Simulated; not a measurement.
Sb V, configuration [Kr] 4d10 5s1. All-electron calculation, non-relativistic Kohn-Sham, LDA (Slater exchange, VWN5 correlation), spin-polarised, spherical densities, point nucleus; open shells are filled with parallel spins first (spin-orbit coupling, left out, can overturn this in heavy ions); relativity is left out, which matters for an element this heavy. Program: a radial shooting solver on a logarithmic mesh with Libxc functionals.

Unscreened Slater integrals over Kohn-Sham orbitals (hartree). They are taken over the spin-up orbitals. Empty in this configuration: 5p.

integral,value
"F0(5s,5s)",0.44844
"F0(5s,4d)",0.54376
"G2(5s,4d)",0.068972
"F0(5s,4p)",0.55554
"G1(5s,4p)",0.041234
"F0(5s,4s)",0.55897
"G0(5s,4s)",0.028938
"F0(5s,5p)",0.42292
"G1(5s,5p)",0.28973
"F0(4d,4d)",0.89630
"F2(4d,4d)",0.45218
"F4(4d,4d)",0.29889
"F0(4d,4p)",0.96078
"F2(4d,4p)",0.48715
"G1(4d,4p)",0.62054
"G3(4d,4p)",0.38334
"F0(4d,4s)",0.98113
"G2(4d,4s)",0.47378
"F0(4d,5p)",0.49595
"F2(4d,5p)",0.14852
"G1(4d,5p)",0.049686
"G3(4d,5p)",0.046388
"F0(4p,4p)",1.0411
"F2(4p,4p)",0.54601
"F0(4p,4s)",1.0668
"G1(4p,4s)",0.72846
"F0(4p,5p)",0.50532
"F2(4p,5p)",0.12848
"G0(4p,5p)",0.026673
"G2(4p,5p)",0.034389
"F0(4s,4s)",1.0948
"F0(4s,5p)",0.50811
"G1(4s,5p)",0.034588
"F0(5p,5p)",0.40231
"F2(5p,5p)",0.22054

Run time: the calculation behind this took 0.2 s of wall time on one thread (processor not recorded).
